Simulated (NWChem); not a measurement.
C2H2O3; SMILES O=C1OCO1

```xyz
7

O      0.0000     0.0000     1.7481
C      0.0000     0.0000     0.5732
O      0.0000    -1.0089    -0.3434
C      0.0000     0.0000    -1.3383
O      0.0000     1.0089    -0.3434
H     -0.9151     0.0000    -1.9503
H      0.9151     0.0000    -1.9503
```
Atoms are numbered in this order, from 1.

Computed with NWChem. Pople sets run with spherical d functions. All runs use the structure optimised with PBE0/def2-SVP. B3LYP is NWChem's, with the RPA form of VWN correlation. Vertical excitations in the gas phase; the lowest state need not have the same character in each row.

For level B3LYP/6-31+G*, full TDDFT:

orbital gap (eV): 9.00

Question: Estimate the same quantities for level PBE/6-31+G*, full TDDFT.

Answer: 
* **orbital gap (eV)**: 7.24
